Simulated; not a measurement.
Bh IV, configuration [Rn] 5f14 6d4. Calculated with a radial shooting solver on a logarithmic mesh with Libxc functionals: scalar-relativistic Kohn-Sham, SCAN, spin-polarised, spherical densities, finite nucleus; open shells are filled with parallel spins first (spin-orbit coupling, left out, can overturn this in heavy ions); meta-GGA in the generalised Kohn-Sham scheme; Fermi nuclear charge, rms radius 5.97 fm (estimated from 0.836 A^(1/3) + 0.57 fm).

Local quantities along the radius. ELF = 1/(1 + alpha^2) is the electron localisation function; alpha = (tau - tau_W)/tau_unif compares the Pauli kinetic energy density with that of the uniform gas (summed over spins). tau is taken from the large components.

r (bohr)	ELF	alpha
0.0006365	1.000	0.01382
0.0008558	1.000	0.01665
0.00116	1.000	0.02089
0.001559	0.999	0.02720
0.002113	0.999	0.03773
0.002864	0.997	0.05634
0.003851	0.992	0.09101
0.005219	0.973	0.1663
0.007073	0.896	0.3412
0.009509	0.657	0.7222
0.01289	0.374	1.293
0.01733	0.371	1.302
0.02348	0.613	0.7939
0.03182	0.753	0.5732
0.04279	0.617	0.7884
0.05799	0.352	1.357
0.07859	0.538	0.9266
0.1057	0.694	0.6648
0.1432	0.393	1.243
0.1925	0.477	1.047
0.2609	0.707	0.6439
0.3536	0.369	1.309
0.4754	0.462	1.078
0.6444	0.635	0.7578
0.8663	0.463	1.078
1.174	0.508	0.9832
1.591	0.537	0.9285
2.139	0.375	1.290
2.899	0.143	2.451
3.929	0.016	7.790
5.283	0.000	50.84

On this mesh the ELF has minima near r = 0.015, 0.058, 0.17, 0.41, 1.0 bohr, which separate the shells, and maxima near 0.032 (0.75), 0.11 (0.69), 0.26 (0.71), 0.55 (0.64), 1.4 (0.55).

Self-consistent cycle (total energy in hartree, residual of the potential): 1: -41444.97592, 3e+01; 2: -41477.67725, 1e+01; 3: -41484.09415, 2e+00; 4: -41483.88796, 9e-01; 5: -41484.00531, 2e-01; 6: -41484.06899, 1e-02; 7: -41484.07376, 4e-03; 8: -41484.07445, 5e-04; 9: -41484.07437, 2e-04; 10: -41484.07438, 5e-05; 11: -41484.07438, 1e-05; 12: -41484.07438, 2e-06.

Run time: the calculation behind this took 0.43 s on one thread (processor not recorded).
